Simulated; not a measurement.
Program: an electronic-structure code.

Input:

```yaml
crystal:
  periodic: [false, false, false]
  atoms:
    - { symbol: In, position_ang: [-0.029733, 0.149282, 0.275114] }
    - { symbol: O, position_ang: [-0.329791, -0.257187, 2.215179] }
    - { symbol: H, position_ang: [-0.575849, -1.169281, 2.402292] }
    - { symbol: Cl, position_ang: [1.987031, -0.501057, -0.755326] }
    - { symbol: Cl, position_ang: [-1.882346, 0.497249, -1.140581] }
    - { symbol: "N", position_ang: [0.452968, 2.282542, 0.932825] }
    - { symbol: H, position_ang: [1.408044, 2.566625, 0.713762] }
    - { symbol: H, position_ang: [-0.191, 2.977783, 0.555753] }
    - { symbol: H, position_ang: [0.343776, 2.245545, 1.949081] }
basis:
  gaussian: { orbitals: def2-SVP }
hamiltonian:
  xc: pbe0
  dispersion: d4
neb:
  order_check: false
  images: 7
  f_tol: 0.03
  max_iterations: 8
  final_atoms:
    - { symbol: In, position_ang: [-0.029733, 0.149282, 0.275114] }
    - { symbol: O, position_ang: [-0.329791, -0.257187, 2.215179] }
    - { symbol: H, position_ang: [-0.575849, -1.169281, 2.402292] }
    - { symbol: Cl, position_ang: [1.987031, -0.501057, -0.755326] }
    - { symbol: Cl, position_ang: [-1.882346, 0.497249, -1.140581] }
    - { symbol: "N", position_ang: [0.452968, 2.282542, 0.932825] }
    - { symbol: H, position_ang: [1.408044, 2.566625, 0.713762] }
    - { symbol: H, position_ang: [-0.191, 2.977783, 0.555753] }
    - { symbol: H, position_ang: [0.343776, 2.245545, 1.949081] }
  initial_path: idpp
```

Run as:

```bash
$ dft run input.yaml --threads 4 --pin off --max-ram 5120MiB --backend cpu --events-out ev --progress --plain --runs-dir out
```

What does the program answer?

The program refused the input.

```
Error: invalid value for `neb.final_atoms`: is identical to crystal.atoms — the two endpoints must differ for a path to exist
```

Time and hardware: the PBE0-D4/def2-SVP path search behind this (9 atoms in its input) lasted 0.03 s of wall time on 4 threads of Arm Neoverse V2. The host was shared with other jobs. The program was a development build.
